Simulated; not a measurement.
These are LDA/aug-cc-pVTZ // PBE0-D3(BJ)/def2-TZVPD values and carry that method's errors.

Input:
```yaml
crystal:
  periodic: [false, false, false]
  atoms:
    - { symbol: C, position_ang: [-1.124948, -0.104117, 0.392951] }
    - { symbol: Al, position_ang: [0.482989, 1.155045, 0.48901] }
    - { symbol: S, position_ang: [1.922388, -0.372619, -0.566137] }
    - { symbol: H, position_ang: [-2.026736, 0.342113, 0.82869] }
    - { symbol: H, position_ang: [-0.921819, -1.042068, 0.929974] }
    - { symbol: H, position_ang: [-1.353282, -0.373757, -0.648425] }
    - { symbol: H, position_ang: [3.021409, 0.395405, -0.539109] }
basis:
  gaussian: { orbitals: aug-cc-pVTZ }
hamiltonian:
  xc: lda
total_charge: -1
```

Output:

```
WARN dft: RAYON_NUM_THREADS=2 ignored (pool sized by the plan → 2); use --threads N
Functional definition: SPW92
1142 factors; their error is unknown
mean field evaluation 1: about -18453.7165 eV, gradient 5.4e1 eV
mean field evaluation 2: about -18414.2948 eV, gradient 1.0e2 eV
mean field evaluation 4: about -18460.3042 eV, gradient 1.2e1 eV
mean field evaluation 8: about -18460.8097 eV, gradient 5.0e-2 eV
mean field evaluation 16: about -18460.7785 eV, gradient 6.8e-5 eV
mean field -18460.77851646 eV, -678.4210973147 hartree, gradient 6.8e-5 eV, S^2 0.000000; 0 other end points of the search recorded, 0 dependent functions left out
reference -18460.77856344 eV, -678.4210990412 hartree; 20, 20 occupied and 218, 218 virtual orbitals, 1142 factors
Total energy: -18460.77856344 eV, -678.4210990412 hartree
```
